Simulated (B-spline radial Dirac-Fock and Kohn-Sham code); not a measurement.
Photoelectron lines of Hs⁶⁺ at 400 eV

System: the Hs⁶⁺ ion in the configuration [Rn] 5f14 6d2 (predicted ground configuration).

Model: independent-particle photoionisation in a Dirac-Hartree-Slater potential with a Latter tail, all multipoles, thresholds from Dirac-Fock ΔSCF. Program: an atomic code on a B-spline grid. The asymmetry parameter β is from the dipole term alone. Kinetic energies are from the vacuum level. Open shells are spread statistically over j, without multiplet splitting.

The last column is dσ/dΩ = σ/(4π) · [1 + β P₂(cos θ)] at θ = 0° from the polarisation vector of linearly polarised light.

```tsv
subshell	electrons	binding (eV)	kinetic (eV)	σ (kb)	β	dσ/dΩ (kb/sr)
5d3/2	4	328.3	71.68	104	-0.02	8.08
5d5/2	6	304.5	95.51	172	-0.76	3.30
5f5/2	6	126.8	273.2	150	-0.63	4.36
5f7/2	8	122.4	277.6	?	?	?
6s	2	190.1	209.9	22.8	-0.35	1.17
6p1/2	2	152.3	247.7	27.4	0.72	3.75
6p3/2	4	118.5	281.5	58.8	-0.21	3.68
6d3/2	0.8	76.72	323.3	4.02	-0.80	0.0638
6d5/2	1.2	74.07	325.9	7.77	-0.26	0.460
```

Q: What are σ and β for 5f7/2?

A: σ = 231 kb, the largest of all subshells and 30 % of the total, and β = -0.49, which gives dσ/dΩ = 9.45 kb/sr.

Values without a named source are computed, but for edge energies of neutral atoms, which are taken from tables.
